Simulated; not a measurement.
A nudged elastic band was laid between two geometries of C2H4Si2 (8 atoms, charge 0, multiplicity 1).

All numbers below come from UKS PBE-D4/def2-SVP.

```json
{
 "movable images": "5",
 "climbing image": "yes",
 "spring": "5.0 eV/Å²",
 "optimiser": "quadratic models (default)",
 "start path": "through a guess of the saddle point",
 "force threshold": "0.05 eV/Å",
 "iteration limit": "60",
 "end points": "relaxed"
}
```

Image 0:

```xyz
8
Properties=species:S:1:pos:R:3
C -0.599 1.546 -0.921
Si 0.627 0.538 -0.194
C 0.239 -1.030 0.564
Si -0.004 -2.153 1.790
H -0.364 2.459 -1.494
H -1.667 1.285 -0.846
H 2.060 0.951 -0.341
H -0.293 -3.596 1.442
```

Image 6:

```xyz
8
Properties=species:S:1:pos:R:3
C -0.670 0.972 -0.352
Si 0.825 -0.120 -0.464
C 0.141 -1.433 0.520
Si -1.001 -0.206 1.254
H -0.578 2.066 -0.210
H -1.444 0.745 -1.110
H 2.249 0.409 -0.471
H 0.477 -2.433 0.833
```

(1) Which bonds break or form, and what moves?

(2) What energy profile does the band end with?

(3) What is the geometry of the highest image?

(4) What are the harmonic wavenumbers there?

The band took 17 iterations and roughly 4 core-minutes.

Answers

(1) Bonds broken: Si4–H8. Bonds formed: C1–Si4, Si2–Si4, C3–H8.

(2) It converged. The highest image is number 1 of 0 to 6, 3.5 kcal/mol above the first end and 62.7 kcal/mol above the last; the last end lies 59.2 kcal/mol below the first. A vibrational analysis at the climbing image gives one clearly imaginary mode, 512i cm⁻¹: a first-order saddle point. The orbitals were unrestricted but ended closed-shell.

```json
{"image": "0", "path coordinate (Å)": "0.00", "energy (kcal/mol)": "0.0", "Si4–H8 (Å)": "1.51", "C1–Si4 (Å)": "4.62", "Si2–Si4 (Å)": "3.40"}
{"image": "1", "path coordinate (Å)": "1.12", "energy (kcal/mol)": "3.5", "Si4–H8 (Å)": "1.55", "C1–Si4 (Å)": "4.65", "Si2–Si4 (Å)": "3.50"}
{"image": "2", "path coordinate (Å)": "1.99", "energy (kcal/mol)": "-22.8", "Si4–H8 (Å)": "1.84", "C1–Si4 (Å)": "4.68", "Si2–Si4 (Å)": "3.50"}
{"image": "3", "path coordinate (Å)": "2.86", "energy (kcal/mol)": "-30.3", "Si4–H8 (Å)": "2.48", "C1–Si4 (Å)": "4.18", "Si2–Si4 (Å)": "3.12"}
{"image": "4", "path coordinate (Å)": "3.73", "energy (kcal/mol)": "-37.6", "Si4–H8 (Å)": "2.67", "C1–Si4 (Å)": "3.41", "Si2–Si4 (Å)": "2.71"}
{"image": "5", "path coordinate (Å)": "4.60", "energy (kcal/mol)": "-46.2", "Si4–H8 (Å)": "2.70", "C1–Si4 (Å)": "2.62", "Si2–Si4 (Å)": "2.55"}
{"image": "6", "path coordinate (Å)": "5.47", "energy (kcal/mol)": "-59.2", "Si4–H8 (Å)": "2.71", "C1–Si4 (Å)": "2.02", "Si2–Si4 (Å)": "2.51"}
```

(3) 
```xyz
8
Properties=species:S:1:pos:R:3:forces:R:3
C -0.571 1.398 -0.934 0.00 0.00 0.00
Si 0.638 0.466 -0.085 0.00 0.00 0.01
C 0.182 -0.926 0.951 0.00 0.00 0.00
Si -0.251 -2.169 2.037 0.00 0.00 0.01
H -0.331 2.248 -1.594 0.00 0.00 0.00
H -1.641 1.163 -0.819 0.00 0.00 0.00
H 2.079 0.820 -0.290 0.00 0.00 0.00
H -0.105 -2.999 0.735 0.00 0.00 0.00
```

(4) 512i, 51, 107, 256, 280, 417, 487, 624, 650, 762, 828, 903, 1221, 1317, 1940, 2195, 3078, 3187 cm⁻¹.

The run took 2.1 min on 2 threads of Intel(R) Xeon(R) Platinum 8488C (Sapphire Rapids) (shared host), peak memory 0.21 GiB.
